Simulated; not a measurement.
Consider the ligand exchange at the Si–C bond: `CC[Si](N)(N)Cl` + H–F → `N[Si](N)(F)Cl` + `CC`.

Isolated molecules relaxed with PBE0-D4/def2-TZVP; ΔE leaves out vibrations. CCSD(T)/CBS adds triple-zeta CCSD(T) − MP2 to the extrapolated MP2 energy (def2 sets, frozen cores). This one scheme is used for every species. Functionals use def2-TZVPP. Each species was taken in one conformer, which may not be the lowest.

CCSD(T)/CBS gives -37.1 kcal/mol.

Question: Another level gave -35.5 kcal/mol. Which?
A. PBE-D4/def2-TZVPP
B. HF/def2-TZVPP
C. ωB97X-V/def2-TZVPP
D. CCSD(T)/def2-TZVPP

Answer: A. PBE-D4 -35.5, ωB97X-V -38.5, CCSD(T)/def2-TZVPP -37.6, HF/def2-TZVPP -45.8 kcal/mol.

Largest T1 diagnostic among the species: 0.010.

In def2-TZVPP, CCSD(T) changes the Hartree–Fock value by +8.2 kcal/mol (the triples alone add +1.2 kcal/mol) and MP2 changes it by +9.0 kcal/mol. The D4 term adds +3.4 kcal/mol with B3LYP and +2.0 kcal/mol with PBE0; it sums over pairs of atoms, weighted by their polarisabilities, and B3LYP, whose exchange is more repulsive, gets the larger term.

B3LYP here is the variant with VWN-RPA as its local correlation; programs differ in this.

CCSD(T)/CBS has its own doubt, a few kJ/mol and more with outer-core shells, so smaller differences from it don't rank the levels.

Wall-clock times of runs on species here (2 to 15 atoms): PBE-D4/def2-TZVPP single point (4 runs), 0.2 to 5.5 s each on 2 to 4 threads, plus one NVIDIA H100 GPU for one of the runs; PBE0-D4/def2-TZVP vibrational analysis (3 runs), 1.2 to 78 s each on 2 to 4 threads. They ran on AMD EPYC 7R13 or Intel Xeon Platinum 8581C (where recorded). Some hosts and some GPUs were shared with other jobs. The program was a development build.
